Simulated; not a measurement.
`CB(C)[SiH3]` + H–F → `CB(C)F` + SiH₄  (cleavage of the B–Si bond)

Isolated molecules relaxed with PBE0-D4/def2-TZVP; ΔE leaves out vibrations. CCSD(T)/CBS is the MP2 limit (def2-TZVPP, def2-QZVPP) plus CCSD(T) − MP2 in def2-TZVPP, frozen cores. This one scheme is used for every species.

```
             level  ΔE (kcal/mol)
CCSD(T)/def2-TZVPP          -42.6
      HF/CBS(def2)          -49.5
```

Question: What does CCSD(T)/CBS give? (Best estimate.)

Answer: the program gave: -41.1 kcal/mol. The listed levels differ from it by -1.5, -8.4 kcal/mol.

Largest T1 diagnostic among the species: 0.011.

At CCSD(T), def2-SVP lies −7.1 kcal/mol from the extrapolated value and def2-TZVPP −1.4 kcal/mol. From BLYP to BHLYP (50 % exact exchange), in def2-TZVPP and without D4, ΔE moves by −1.7 kcal/mol.

CCSD(T)/CBS has its own doubt, a few kJ/mol and more with outer-core shells, so smaller differences from it don't rank the levels.

Wall-clock times of runs on species here: PBE0-D4/def2-TZVP vibrational analysis (4 runs), 1.2 s to 1.8 min each. They ran on 2 to 4 threads of Arm Neoverse V2 (where recorded). Some shared hosts; development build.
